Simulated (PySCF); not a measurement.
Ranking problems on computed properties.

Species are written as SMILES; each is one conformer at its optimised geometry, gas phase, non-relativistic unless stated. Electronic properties by PySCF.

The conformers computed, where there is a choice (atom-mapped SMILES and torsion angles):
- `[SiH3:1][O:2]/[CH:3]=[CH:4]\[Br:5]`: Si1–O2–C3–C4 16°
- `[CH3:1][N:2]([CH3:3])[c:4]1[cH:5][n:6][n:7][s:8]1`: C1–N2–C4–C5 -9°
- `[CH3:1][Si@@H:2]([GeH3:3])[CH2:4][SiH2:5][OH:6]`: C1–Si2–C4–Si5 -49°, Si2–C4–Si5–O6 69°, H–O6–Si5–C4 -68°
- `[CH3:1][O:2][Si@@H:3]([SiH3:4])[GeH2:5][CH3:6]`: C1–O2–Si3–Si4 59°, O2–Si3–Ge5–C6 -51°
- `[CH3:1][CH2:2][O:3][GeH2:4][SiH2:5][SiH3:6]`: C1–C2–O3–Ge4 -179°, C2–O3–Ge4–Si5 -179°, O3–Ge4–Si5–Si6 -4°
- `[CH3:1][CH2:2][O:3][Si@H:4]([SiH3:5])[GeH3:6]`: C1–C2–O3–Si4 -174°, C2–O3–Si4–Si5 -58°
- `[CH2:1]=[CH:2]/[N:3]=[CH:4]\[CH3:5]`: C1–C2–N3–C4 62°
- `[CH2:1]=[N:2][CH:3]1[CH2:4][CH2:5]1`: C1–N2–C3–C4 -146°
- `[CH3:1][CH2:2][N:3]1[CH:4][CH:5]=[CH:6]1`: C1–C2–N3–C4 -56°
- `[CH3:1][CH:2][N:3]1[CH:4]=[CH:5][CH2:6]1`: C1–C2–N3–C4 -5°

Question: Rank by lowest singlet excitation, lowest first (TDDFT B3LYP/def2-SVPD at PBE0-D3(BJ)/def2-SVP geometries).
A. `CC[O][GeH2][SiH2][SiH3]`
B. `[SiH3][Si@@H]([GeH2][CH3])OC`
C. `C[Si@@H]([GeH3])C[SiH2]O`
D. `[SiH3]O/C=C\Br`
E. `CN(C)c1cnns1`

Answer: E (4.34 eV), D (5.16 eV), B (5.62 eV), A (5.77 eV), C (6.58 eV).

Question: Give the two extremes of that set as wavelengths.

Answer: `CN(C)c1cnns1`: 285 nm; `C[Si@@H]([GeH3])C[SiH2]O`: 188 nm.

Question: Rank by static isotropic polarisability, highest first (B3LYP/def2-SVPD at PBE0-D3(BJ)/def2-SVP geometries).
A. `[SiH3]O/C=C\Br`
B. `[GeH3][Si@@H](C[SiH2]O)C`
C. `CN(C)c1cnns1`
D. `CO[Si@@H]([SiH3])[GeH2][CH3]`

Answer: D (124.0 au), B (117.0 au), C (91.9 au), A (77.1 au).

Question: Rank by HOMO energy, lowest first (B3LYP/def2-SVPD at PBE0-D3(BJ)/def2-SVP geometries).
A. `C[Si@@H]([GeH3])C[SiH2]O`
B. `CC[O][GeH2][SiH2][SiH3]`
C. `[SiH3]O/C=C\Br`
D. `CCO[Si@H]([SiH3])[GeH3]`
E. `CO[Si@@H]([SiH3])[GeH2][CH3]`
F. `CN(C)c1cnns1`

Answer: A (-7.69 eV), B (-7.46 eV), D (-7.30 eV), E (-7.18 eV), C (-6.60 eV), F (-6.23 eV).

Question: Give the two extremes of that set in hartree.

Answer: `C[Si@@H]([GeH3])C[SiH2]O`: -0.283 Eh; `CN(C)c1cnns1`: -0.229 Eh.

Question: Rank by electronic spatial extent ⟨r²⟩ about the centre of nuclear charge, highest first (B3LYP/def2-SVPD at PBE0-D3(BJ)/def2-SVP geometries).
A. `s1nncc1N(C)C`
B. `CCO[Si@H]([SiH3])[GeH3]`
C. `CC[O][GeH2][SiH2][SiH3]`
D. `CO[Si@@H]([SiH3])[GeH2][CH3]`
E. `[SiH3]O/C=C\Br`
F. `C[Si@@H]([GeH3])C[SiH2]O`

Answer: B (2022 bohr²), F (1823 bohr²), C (1773 bohr²), D (1734 bohr²), A (1113 bohr²), E (959 bohr²).

Question: Give the two extremes of that set in Å².

Answer: `[SiH3]O/C=C\Br`: 268 Å²; `CCO[Si@H]([SiH3])[GeH3]`: 566 Å².

Question: Rank by smallest rotational constant, lowest first (GFN2-xTB).
A. `C=NC1CC1`
B. `CC1=NC[CH]C1` [radical]
C. `C=C/N=C\C`
D. `C1C=CN1[CH]C` [radical]
E. `CCN1[CH]C=C1` [radical]
F. `s1nc(F)nc1`

Answer: F (2.050 GHz), D (2.109 GHz), B (2.434 GHz), E (2.691 GHz), C (3.042 GHz), A (3.208 GHz).

Question: Rank by lowest triplet excitation (Tamm–Dancoff), highest first (TDA B3LYP/def2-SVPD at PBE0-D3(BJ)/def2-SVP geometries).
A. `CC[O][GeH2][SiH2][SiH3]`
B. `CN(C)c1cnns1`
C. `C[Si@@H]([GeH3])C[SiH2]O`
D. `[GeH2]([Si@@H](OC)[SiH3])[CH3]`
E. `[SiH3]O/C=C\Br`

Answer: C (6.22 eV), A (5.51 eV), D (5.08 eV), E (4.08 eV), B (3.30 eV).

Run times: 12 timed runs behind this (inputs of 7 to 18 atoms) took 16 s to 7.7 min of wall time each (median 58 s), on one thread of various Arm Neoverse and Intel Xeon processors (where recorded). Among them: TDDFT PBE0/def2-SVPD (2 runs, 7 to 12 atoms), 16 to 18 s each; TDDFT B3LYP/def2-SVPD (6 runs, 10 to 18 atoms), 67 s to 7.7 min each. Each time covers all that its run computed. Some hosts were shared, so the times are rough.
